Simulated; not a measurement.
Xe2+, 52 electrons, occupied as [Kr] 4d10 5s2 5p4.

Calculated with a radial shooting solver on a logarithmic mesh with Libxc functionals: scalar-relativistic Kohn-Sham, LDA (Slater exchange, Perdew-Zunger correlation), spin-unpolarised, spherical densities, point nucleus.

Energy parts (hartree):
| part | energy |
|---|---|
| total | -7440.08976 |
| kinetic | 7822.40624 |
| electron-nucleus | -17973.67824 |
| Hartree | 2891.08629 |
| exchange-correlation | -179.90406 |

Orbitals (lengths in bohr, moments of r in powers of bohr; r(90%) holds 90 % of the orbital's charge):
| orbital | occ. | eigenvalue (hartree) | <1/r> | r(90%) |
|---|---|---|---|---|
| 1s | 2 | -1262.619 | 58.06 | 0.0480 |
| 2s | 2 | -197.2109 | 13.32 | 0.177 |
| 2p | 6 | -177.1336 | 12.72 | 0.163 |
| 3s | 2 | -40.95007 | 4.785 | 0.451 |
| 3p | 6 | -34.46509 | 4.548 | 0.457 |
| 3d | 10 | -24.82142 | 4.310 | 0.441 |
| 4s | 2 | -8.02492 | 1.955 | 1.03 |
| 4p | 6 | -5.96734 | 1.794 | 1.12 |
| 4d | 10 | -2.96646 | 1.516 | 1.33 |
| 5s | 2 | -1.45491 | 0.7366 | 2.57 |
| 5p | 4 | -0.98658 | 0.6206 | 3.04 |

The highest occupied level is 5p at -26.846 eV. Summed over all electrons, <r^2> = 42.81 bohr^2, which gives a Langevin (diamagnetic) susceptibility term of -33.9 x 10^-6 cm^3/mol.

Cost: the calculation behind this took 0.11 s of wall time on one thread (processor not recorded).
